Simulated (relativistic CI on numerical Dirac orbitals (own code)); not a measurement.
Method of calculation: Dirac-Coulomb-Breit CI, KLI orbitals optimised for each configuration, a model potential for QED, unscaled Slater integrals (own radial code, finite nucleus).

CI space (outside the closed core [Kr]): 4d10.4f14.5s, 4d10.4f14.5p, 4d10.4f14.5d, 4d10.4f13.5s2, 4d10.4f14.5f, 4d10.4f14.5g, 4d10.4f13.5s.5p, 4d10.4f14.6s, 4d10.4f13.5s.5d, 4d9.4f14.5s2, 4d10.4f14.6p, 4d10.4f13.5s.5f, 4d10.4f14.6d, 4d9.4f14.5s.5p, 4d10.4f13.5s.6s, 4d10.4f14.6f, 4d10.4f13.5s.5g. Double excitations out of closed p, d and f shells are left out; levels of such configurations are missing from the list, as are those of other unlisted configurations, and high levels can miss mixing partners.

At this charge energies of transitions that change n are usually good to better than 1 %, and those within a shell (Δn = 0) to a few per cent.

Outline of the computed level scheme of Db XLV. Lowest level of each configuration: 4d10.4f14.5s 2S_1/2 at 0.000 eV; 4d10.4f14.5p 2P°_1/2 at 97.156 eV; 4d10.4f13.5s2 2F°_7/2 at 317.084 eV; 4d10.4f13.5s.5p 4D_7/2 at 403.183 eV; 4d10.4f14.5d 2D_3/2 at 425.470 eV; 4d10.4f14.5f 2F°_5/2 at 637.960 eV; 4d10.4f13.5s.5d 4P°_5/2 at 736.151 eV; 4d10.4f14.6s 2S_1/2 at 753.344 eV.

Some strong electric-dipole decays among the lowest 45 levels: 4d10.4f14.6s 2S_1/2 → 4d10.4f14.5p 2P°_3/2 (5.8e+12 s⁻¹); 4d10.4f13.5s.5d 2H°_11/2 → 4d10.4f13.5s.5p 2G_9/2 (2.9e+12 s⁻¹); 4d10.4f14.5d 2D_3/2 → 4d10.4f14.5p 2P°_1/2 (2.9e+12 s⁻¹); 4d10.4f13.5s.5p 2F_5/2 → 4d10.4f13.5s2 2F°_5/2 (2.7e+12 s⁻¹); 4d10.4f13.5s.5p 2F_7/2 → 4d10.4f13.5s2 2F°_7/2 (2.7e+12 s⁻¹); 4d10.4f13.5s.5d 2P°_3/2 → 4d10.4f13.5s.5p 2D_5/2 (2.6e+12 s⁻¹); 4d10.4f13.5s.5p 2G_9/2 → 4d10.4f13.5s2 2F°_7/2 (2.5e+12 s⁻¹); 4d10.4f13.5s.5p 2G_7/2 → 4d10.4f13.5s2 2F°_5/2 (2.5e+12 s⁻¹).

LS names give the leading component of a level, which can be under half, so a name can repeat, a term be missing and a line seem to break the LS rules.

Time and hardware: the calculation behind this took 1.3 s of wall time on one thread of AMD EPYC 7R43 (Zen 3). The host was shared with other jobs.
